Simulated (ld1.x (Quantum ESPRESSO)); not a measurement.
barium (Ba): ultrasoft pseudisation with PBEsol, fully relativistic reference atom.

ld1.x (Quantum ESPRESSO) 7.5 input, shortened:

```
&input
   title='Ba', zed=56., rel=2, dft='PBESOL', iswitch=3,
   config='[Xe] 5d0 6s2 6p0', rel_dist='average'
 /
 &inputp
   pseudotype=3, tm=.true., lloc=-1, rcloc=3.15,
   nlcc=.true., new_core_ps=.true.,
   which_augfun='PSQ', rmatch_augfun_nc=.true.
 /
6
5S  1  0   2.00   0.00  2.60  3.15  0.0
6S  2  0   2.00   0.00  2.60  3.15  0.0
5P  2  1   6.00   0.00  2.50  2.60  0.0
6P  3  1   0.00   0.00  2.50  2.60  0.0
5D  3  2   0.00   0.00  3.55  4.15  0.0
5D  3  2   0.00   2.15  3.55  4.15  0.0
 &test
   configts(1)='5s2 5p6 5d0 6s2 6p0'
 /
```

Open shells are filled in proportion to 2j + 1 (rel_dist='average').

All-electron outer shells of the reference configuration (PBEsol, scalar-relativistic, ld1.x):

| shell | level (eV) | outermost node (bohr) | outermost maximum (bohr) |
| --- | --- | --- | --- |
| 4p | -180.78 | 0.35 | 0.65 |
| 4d | -89.61 | 0.32 | 0.70 |
| 5s | -33.70 | 0.80 | 1.47 |
| 5p | -18.74 | 0.86 | 1.67 |
| 6s | -3.25 | 1.97 | 4.16 |
| 5d | -2.03 | 1.00 | 2.49 |
| 6p | -1.23 | 2.36 | 5.40 |

(1) Estimate the cutoffs (Ry, on a coarse ladder) from which the occupation-weighted sum of valence levels, in a spherical-Bessel basis at the reference potential, stays within 10 and 1 mRy of its value at 400 Ry.

(2) Does the potential have ghost states?

(3) Is the overlap operator S = 1 + Σ q|β⟩⟨β| positive definite (Bessel basis up to 400 Ry)?

## Answers

(1) 12 Ry and 18 Ry.

(2) No extra level below or beside the all-electron valence levels (s, p1/2, p3/2, d3/2, d5/2, f tested).

(3) Barely: its lowest eigenvalue is 0.019 (s channel).

Its largest configuration-test error is -21 meV (5s2 5p6 5d0 6s0 6p0). Test run stopped at test 5 of 7 (negative rho).

The calculation behind this took 1.8 s on one thread (processor not recorded).
